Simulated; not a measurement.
Q: Isoelectronic series with 25 electrons, all held in the configuration [Ar] 3d7, which need not be the ground one along the series. Calculated with a radial shooting solver on a logarithmic mesh with Libxc functionals: scalar-relativistic Kohn-Sham, r2SCAN, spin-polarised, spherical densities, finite nucleus; open shells are filled with parallel spins first (spin-orbit coupling, left out, can overturn this in heavy ions); meta-GGA in the generalised Kohn-Sham scheme; Fermi nuclear charge, rms radius of each element as measured or else 0.836 A^(1/3) + 0.57 fm. Total energies (hartree) and orbital eigenvalues (eV) (* marks an orbital that is empty in some or all of the ions):

ion,E (hartree),4s up*,3d down,3d up,3p down
Th65+,-22297.5337,-4663.372,-7463.827,-7496.701,-8246.504
Am70+,-25330.7457,-5430.750,-8589.949,-8625.080,-9500.063
Fm75+,-28640.3891,-6278.479,-9797.671,-9835.065,-10855.18
Ds85+,-36211.1215,-8252.241,-12461.42,-12503.37,-13885.44
Mc90+,-40559.3436,-9404.247,-13919.30,-13963.54,-15569.18

Estimate the row of Db80+.

A: E (hartree) -32254.6445; 4s up* -7215.214; 3d down -11087.86; 3d up -11127.53; 3p down -12315.60.

Time and hardware: 6 timed runs behind this needed 0.1 to 0.11 s of wall time each (median 0.1 s), on one thread (processor not recorded).
